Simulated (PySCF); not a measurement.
Isomers of C5H18Si3.

All values: PBE0/pcSseg-1 (PySCF) at GFN2-xTB geometries, gas phase, one conformer each.

Problem. Rank by the highest IAO charge on any atom, highest value first.
A. `[CH3:1][CH:2]([CH3:3])[SiH2:4][CH2:5][CH2:6][SiH2:7][SiH3:8]` with C1–C2–Si4–C5 -56°, C2–Si4–C5–C6 -172°, Si4–C5–C6–Si7 -178°, C5–C6–Si7–Si8 -54°
B. `[CH3:1][CH2:2][C@@H:3]([CH2:4][SiH3:5])[SiH2:6][CH2:7][SiH3:8]` with C1–C2–C3–C4 170°, C2–C3–C4–Si5 56°, C2–C3–Si6–C7 99°, C3–Si6–C7–Si8 -174°
C. `[CH3:1][CH2:2][CH2:3][CH2:4][SiH2:5][Si@@H:6]([CH3:7])[SiH3:8]` with C1–C2–C3–C4 179°, C2–C3–C4–Si5 179°, C3–C4–Si5–Si6 176°, C4–Si5–Si6–C7 178°
D. `[CH3:1][CH:2]([CH3:3])[CH2:4][CH2:5][SiH:6]([SiH3:7])[SiH3:8]` with C1–C2–C4–C5 -173°, C2–C4–C5–Si6 60°, C4–C5–Si6–Si7 41°
E. `[CH3:1][SiH2:2][C@H:3]([SiH3:4])[SiH2:5][CH:6]([CH3:7])[CH3:8]` with C1–Si2–C3–Si4 -173°, Si2–C3–Si5–C6 177°, C3–Si5–C6–C7 -178°
F. `[CH3:1][C:2]([CH3:3])([CH2:4][SiH3:5])[CH2:6][SiH2:7][SiH3:8]` with C1–C2–C4–Si5 63°, C1–C2–C6–Si7 -179°, C2–C6–Si7–Si8 180°

Solution. E (+0.763 e), A (+0.744 e), B (+0.728 e), F (+0.581 e), C (+0.456 e), D (+0.294 e).

Problem. Rank by the highest Hirshfeld charge on any atom, highest value first.
A. `[CH3:1][C:2]([CH3:3])([CH2:4][SiH3:5])[CH2:6][SiH2:7][SiH3:8]` with C1–C2–C4–Si5 63°, C1–C2–C6–Si7 -179°, C2–C6–Si7–Si8 180°
B. `[CH3:1][SiH2:2][C@H:3]([SiH3:4])[SiH2:5][CH:6]([CH3:7])[CH3:8]` with C1–Si2–C3–Si4 -173°, Si2–C3–Si5–C6 177°, C3–Si5–C6–C7 -178°
C. `[CH3:1][CH:2]([CH3:3])[CH2:4][CH2:5][SiH:6]([SiH3:7])[SiH3:8]` with C1–C2–C4–C5 -173°, C2–C4–C5–Si6 60°, C4–C5–Si6–Si7 41°
D. `[CH3:1][CH2:2][Si@@H:3]([SiH3:4])[SiH2:5][CH:6]([CH3:7])[CH3:8]` with C1–C2–Si3–Si4 177°, C2–Si3–Si5–C6 -157°, Si3–Si5–C6–C7 -60°
E. `[CH3:1][CH2:2][C:3]([SiH3:4])([CH2:5][CH3:6])[SiH2:7][SiH3:8]` with C1–C2–C3–Si4 61°, C2–C3–C5–C6 -58°, C2–C3–Si7–Si8 165°
F. `[CH3:1][C@@H:2]([SiH3:3])[Si@@H:4]([CH3:5])[CH2:6][CH2:7][SiH3:8]` with C1–C2–Si4–C5 173°, C2–Si4–C6–C7 176°, Si4–C6–C7–Si8 179°

Solution. F (+0.368 e), B (+0.335 e), A (+0.307 e), E (+0.292 e), D (+0.238 e), C (+0.209 e).

Problem. Rank by HOMO–LUMO gap, lowest first.
A. `[CH3:1][CH:2]([CH3:3])[SiH2:4][CH2:5][CH2:6][SiH2:7][SiH3:8]` with C1–C2–Si4–C5 -56°, C2–Si4–C5–C6 -172°, Si4–C5–C6–Si7 -178°, C5–C6–Si7–Si8 -54°
B. `[CH3:1][SiH2:2][C@H:3]([SiH3:4])[SiH2:5][CH:6]([CH3:7])[CH3:8]` with C1–Si2–C3–Si4 -173°, Si2–C3–Si5–C6 177°, C3–Si5–C6–C7 -178°
C. `[CH3:1][CH2:2][C@@H:3]([SiH3:4])[C@@H:5]([SiH3:6])[SiH2:7][CH3:8]` with C1–C2–C3–Si4 61°, C2–C3–C5–Si6 -57°, C3–C5–Si7–C8 46°
D. `[CH3:1][CH2:2][Si@@H:3]([SiH3:4])[SiH2:5][CH:6]([CH3:7])[CH3:8]` with C1–C2–Si3–Si4 177°, C2–Si3–Si5–C6 -157°, Si3–Si5–C6–C7 -60°
E. `[CH3:1][CH2:2][C:3]([SiH3:4])([CH2:5][CH3:6])[SiH2:7][SiH3:8]` with C1–C2–C3–Si4 61°, C2–C3–C5–C6 -58°, C2–C3–Si7–Si8 165°

Solution. D (7.21 eV), A (7.54 eV), E (7.72 eV), C (8.02 eV), B (8.37 eV).

All values together:

| SMILES | μ (D) | HOMO (eV) | LUMO (eV) | lowest IAO charge (e) | highest IAO charge (e) | lowest Hirshfeld charge (e) | highest Hirshfeld charge (e) |
| --- | --- | --- | --- | --- | --- | --- | --- |
| C[C@@H]([SiH3])[Si@H](C)CC[SiH3] | 1.22 | -7.64 | 0.74 | -0.715 (C) | +0.903 (Si) | -0.214 (C) | +0.366 (Si) |
| CC[C@@H]([SiH3])[C@@H]([SiH3])[SiH2]C | 1.14 | -7.61 | 0.41 | -0.712 (C) | +0.744 (Si) | -0.211 (C) | +0.335 (Si) |
| CC(C)[SiH2]CC[SiH2][SiH3] | 0.64 | -7.60 | -0.06 | -0.525 (C) | +0.744 (Si) | -0.157 (C) | +0.337 (Si) |
| CCC([SiH3])(CC)[SiH2][SiH3] | 1.24 | -7.71 | 0.01 | -0.450 (C) | +0.566 (Si) | -0.134 (C) | +0.292 (Si) |
| CC(C)[SiH2]C[SiH2]C[SiH3] | 0.69 | -7.80 | 0.63 | -0.827 (C) | +0.770 (Si) | -0.248 (C) | +0.338 (Si) |
| CC[Si@@H]([SiH3])[SiH2]C(C)C | 0.30 | -7.70 | -0.49 | -0.500 (C) | +0.438 (Si) | -0.155 (C) | +0.238 (Si) |
| C[SiH2][C@H]([SiH3])[SiH2]C(C)C | 0.97 | -7.85 | 0.53 | -0.921 (C) | +0.763 (Si) | -0.277 (C) | +0.335 (Si) |
| CC(C)(C[SiH3])C[SiH2][SiH3] | 1.18 | -8.22 | 0.24 | -0.528 (C) | +0.581 (Si) | -0.154 (C) | +0.307 (Si) |
| CC(C)CC[SiH]([SiH3])[SiH3] | 0.99 | -8.13 | -0.36 | -0.505 (C) | +0.294 (Si) | -0.154 (C) | +0.209 (Si) |
| C[C@@H]([SiH3])[Si@@H](C)CC[SiH3] | 0.74 | -7.65 | 0.71 | -0.718 (C) | +0.906 (Si) | -0.215 (C) | +0.368 (Si) |
| CCCC[SiH2][Si@@H](C)[SiH3] | 0.38 | -7.73 | -0.41 | -0.688 (C) | +0.456 (Si) | -0.212 (C) | +0.242 (Si) |
| CC[C@@H](C[SiH3])[SiH2]C[SiH3] | 1.52 | -7.88 | 0.50 | -0.817 (C) | +0.728 (Si) | -0.247 (C) | +0.330 (Si) |

Conformers: `[CH3:1][C@@H:2]([SiH3:3])[Si@H:4]([CH3:5])[CH2:6][CH2:7][SiH3:8]` with C1–C2–Si4–C5 50°, C2–Si4–C6–C7 178°, Si4–C6–C7–Si8 178°; `[CH3:1][CH2:2][C@@H:3]([SiH3:4])[C@@H:5]([SiH3:6])[SiH2:7][CH3:8]` with C1–C2–C3–Si4 61°, C2–C3–C5–Si6 -57°, C3–C5–Si7–C8 46°; `[CH3:1][CH:2]([CH3:3])[SiH2:4][CH2:5][CH2:6][SiH2:7][SiH3:8]` with C1–C2–Si4–C5 -56°, C2–Si4–C5–C6 -172°, Si4–C5–C6–Si7 -178°, C5–C6–Si7–Si8 -54°; `[CH3:1][CH2:2][C:3]([SiH3:4])([CH2:5][CH3:6])[SiH2:7][SiH3:8]` with C1–C2–C3–Si4 61°, C2–C3–C5–C6 -58°, C2–C3–Si7–Si8 165°; `[CH3:1][CH:2]([CH3:3])[SiH2:4][CH2:5][SiH2:6][CH2:7][SiH3:8]` with C1–C2–Si4–C5 -56°, C2–Si4–C5–Si6 -169°, Si4–C5–Si6–C7 -164°, C5–Si6–C7–Si8 -53°; `[CH3:1][CH2:2][Si@@H:3]([SiH3:4])[SiH2:5][CH:6]([CH3:7])[CH3:8]` with C1–C2–Si3–Si4 177°, C2–Si3–Si5–C6 -157°, Si3–Si5–C6–C7 -60°; `[CH3:1][SiH2:2][C@H:3]([SiH3:4])[SiH2:5][CH:6]([CH3:7])[CH3:8]` with C1–Si2–C3–Si4 -173°, Si2–C3–Si5–C6 177°, C3–Si5–C6–C7 -178°; `[CH3:1][C:2]([CH3:3])([CH2:4][SiH3:5])[CH2:6][SiH2:7][SiH3:8]` with C1–C2–C4–Si5 63°, C1–C2–C6–Si7 -179°, C2–C6–Si7–Si8 180°; `[CH3:1][CH:2]([CH3:3])[CH2:4][CH2:5][SiH:6]([SiH3:7])[SiH3:8]` with C1–C2–C4–C5 -173°, C2–C4–C5–Si6 60°, C4–C5–Si6–Si7 41°; `[CH3:1][C@@H:2]([SiH3:3])[Si@@H:4]([CH3:5])[CH2:6][CH2:7][SiH3:8]` with C1–C2–Si4–C5 173°, C2–Si4–C6–C7 176°, Si4–C6–C7–Si8 179°; `[CH3:1][CH2:2][CH2:3][CH2:4][SiH2:5][Si@@H:6]([CH3:7])[SiH3:8]` with C1–C2–C3–C4 179°, C2–C3–C4–Si5 179°, C3–C4–Si5–Si6 176°, C4–Si5–Si6–C7 178°; `[CH3:1][CH2:2][C@@H:3]([CH2:4][SiH3:5])[SiH2:6][CH2:7][SiH3:8]` with C1–C2–C3–C4 170°, C2–C3–C4–Si5 56°, C2–C3–Si6–C7 99°, C3–Si6–C7–Si8 -174°.

Timing: 12 timed runs behind this (PBE0/pcSseg-1 NMR shielding; inputs of 26 atoms) took 55 s to 4.2 min of wall time each (median 2.4 min), on one thread of various Arm Neoverse and Intel Xeon processors. The hosts were shared, so the times are rough.
